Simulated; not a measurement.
Consider the redistribution: `C[Si](F)(Cl)C#N` + `CC[O][GeH]([F])[F]` → `CCO[Si](C)(F)Cl` + `N#[C][GeH]([F])[F]`.

Gas-phase electronic energies from the program, PBE0-D4/def2-TZVP geometries. CBS: MP2 limit from def2 TZ/QZ plus the TZ coupled-cluster correction, frozen cores. DFT in def2-TZVPP. B3LYP here is the variant with VWN-RPA as its local correlation; programs differ in this. For Ge outer-core shells are correlated without core-valence functions, which leaves a few kJ/mol of doubt a bond. Scalar relativity is left out up to krypton. One conformer a species, not always the lowest.

| level | ΔE (kJ/mol) | difference from CCSD(T)/CBS |
| --- | --- | --- |
| PBE-D4 | -43.2 | 3.9 |
| r2SCAN-D4 | -45.5 | 1.6 |
| PBE0-D4 | -46.9 | 0.2 |
| B3LYP-D4 | -48.8 | -1.7 |
| ωB97X-V | -47.9 | -0.8 |
| ωB97M-V | -50.1 | -3.0 |
| B2PLYP | -45.9 | 1.2 |
| PBE | -40.7 | 6.4 |
| r2SCAN | -44.6 | 2.5 |
| PBE0 | -44.7 | 2.4 |
| B3LYP | -45.1 | 2.0 |
| HF/def2-TZVPP | -51.2 | -4.1 |
| MP2/def2-TZVPP | -47.2 | -0.1 |
| SCS-MP2/def2-TZVPP | -47.0 | 0.1 |
| CCSD/def2-TZVPP | -49.7 | -2.6 |
| CCSD(T)/def2-TZVPP | -48.5 | -1.4 |
| HF/def2-QZVPP | -50.9 | -3.8 |
| MP2/def2-QZVPP | -46.3 | 0.8 |
| SCS-MP2/def2-QZVPP | -46.2 | 0.9 |
| HF/CBS(def2) | -50.9 | -3.8 |
| MP2/CBS(def2) | -45.8 | 1.3 |
| CCSD/CBS(def2) | -48.2 | -1.1 |
| CCSD(T)/CBS | -47.1 | 0 |

Largest T1 diagnostic among the species: 0.013.

The D4 term adds −3.7 kJ/mol with B3LYP and −2.2 kJ/mol with PBE0; it sums over pairs of atoms, weighted by their polarisabilities, and B3LYP, whose exchange is more repulsive, gets the larger term. From PBE to PBE0 (25 % exact exchange), in def2-TZVPP and without D4, ΔE moves by −4.0 kJ/mol.

CCSD(T)/CBS has its own doubt, a few kJ/mol and more with outer-core shells, so smaller differences from it don't rank the levels.

Wall-clock times of runs on species here (6 to 15 atoms): PBE-D4/def2-TZVPP single point (4 runs), 3.5 to 17 s each on 2 threads, plus one NVIDIA H100 GPU for 2 of the runs; PBE0-D4/def2-TZVP vibrational analysis (2 runs), 1.8 to 2.6 min each on one NVIDIA H100 GPU, with 2 threads. The processor was AMD EPYC 7R13 (where recorded). Some hosts and some GPUs were shared with other jobs. The program was a development build.
